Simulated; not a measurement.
Results of a calculation; reference values are marked as such.
Np4+, 89 electrons, occupied as [Rn] 5f3 (the NIST ground configuration). Code: a radial shooting solver on a logarithmic mesh with Libxc functionals. Model: Dirac Kohn-Sham, PBE, spin-unpolarised, spherical densities, finite nucleus; open shells are shared between the two j in proportion to 2j + 1; Fermi nuclear charge, rms radius 5.7436 fm.

Unscreened Slater integrals over Kohn-Sham orbitals (hartree). Large and small components are both included.

\begin{tabular}{lr}
integral & value \\ \hline
F0(5f7/2,5f7/2) & 0.70383 \\
F2(5f7/2,5f7/2) & 0.35230 \\
F4(5f7/2,5f7/2) & 0.22998 \\
F6(5f7/2,5f7/2) & 0.16870 \\
F0(5f7/2,5f5/2) & 0.71089 \\
F2(5f7/2,5f5/2) & 0.35581 \\
F4(5f7/2,5f5/2) & 0.23232 \\
G2(5f7/2,5f5/2) & 0.35542 \\
G4(5f7/2,5f5/2) & 0.23211 \\
G6(5f7/2,5f5/2) & 0.17030 \\
F0(5f7/2,6p3/2) & 0.57411 \\
F2(5f7/2,6p3/2) & 0.26109 \\
G2(5f7/2,6p3/2) & 0.17377 \\
G4(5f7/2,6p3/2) & 0.12929 \\
F0(5f7/2,6p1/2) & 0.62298 \\
G4(5f7/2,6p1/2) & 0.16471 \\
F0(5f5/2,5f5/2) & 0.71818 \\
F2(5f5/2,5f5/2) & 0.35963 \\
F4(5f5/2,5f5/2) & 0.23491 \\
F0(5f5/2,6p3/2) & 0.57739 \\
F2(5f5/2,6p3/2) & 0.25938 \\
G2(5f5/2,6p3/2) & 0.16838 \\
G4(5f5/2,6p3/2) & 0.12593 \\
F0(5f5/2,6p1/2) & 0.62729 \\
G2(5f5/2,6p1/2) & 0.22241 \\
F0(6p3/2,6p3/2) & 0.51360 \\
F2(6p3/2,6p3/2) & 0.28315 \\
F0(6p3/2,6p1/2) & 0.54185 \\
G2(6p3/2,6p1/2) & 0.28169 \\
F0(6p1/2,6p1/2) & 0.57813 \\
\end{tabular}

Cost: the calculation behind this took 0.21 s on one thread (processor not recorded).
